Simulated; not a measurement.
Coupled-cluster diagnostics for InH2(CH2SiH3) (CH₇InSi).

Geometry of the singlet (B3LYP-D4/def2-SVP):

```xyz
10

In    0.596   -1.768   -0.538
H     0.723   -2.978    0.707
H     1.539   -1.858   -1.998
C    -0.781   -0.084   -0.257
Si    0.000    1.412    0.566
H    -1.165    0.205   -1.249
H    -1.627   -0.438    0.356
H     0.531    1.049    1.917
H     1.148    1.917   -0.249
H    -0.964    2.542    0.745
```

In the def2 sets In takes a core potential; there is no spin–orbit coupling. Correlated methods freeze 10 core orbitals; core or outer-core shells of In are correlated, in sets that lack core-valence functions.

Task: Estimate the CCSD(T) correlation energy, the shares of MP2 and (T), T1 and the reference's ⟨S²⟩ for: charge 0, singlet, own geometry in def2-TZVPP; and the rough time on 4 threads of Arm Neoverse V1 on a shared host.

Result: 
```json
{"state": "charge 0, singlet, own geometry", "basis": "def2-TZVPP", "correlation (eV)": "-18.141", "MP2 share (%)": "91.0", "(T) share (%)": "3.2", "T1": "0.013", "⟨S²⟩ (pure)": "0.00 (0.00)", "wall time": "85 s"}
```
Customary marks for T1 are 0.02 (closed shells), 0.045 (open shells) and about 0.05 (3d metals). T1 stays under 0.02 throughout.
